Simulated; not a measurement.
Question: Charge is removed step by step from the 3p (averaged over the sub-levels emptied) level of the cobalt ion Co+, starting from [Ar] 3d8. Method: Dirac Kohn-Sham, LDA (Slater exchange, Perdew-Wang correlation), spin-unpolarised, spherical densities, point nucleus; open shells are shared between the two j in proportion to 2j + 1; computed with a radial shooting solver on a logarithmic mesh with Libxc functionals. At the starting occupation the eigenvalue is -68.973 eV. Estimate the energy to remove one whole electron from this level, the eigenvalue at the end, and how far E(n) bends from a straight line.

Answer: Delta-SCF 77.103 eV; final eigenvalue -85.858 eV; the deviation from the straight line is -2.115 eV at 0.5 electron removed, the largest on the grid computed. Slater's transition state (half an electron removed) gives 76.948 eV. Integrating minus the eigenvalue over the occupation (Janak's theorem) gives 77.103 eV. The mean slope of the eigenvalue, de/dn, is 16.9 eV per electron.

Timing: 11 timed runs behind this took 0.08 to 0.09 s of wall time each (median 0.09 s), on one thread (processor not recorded).
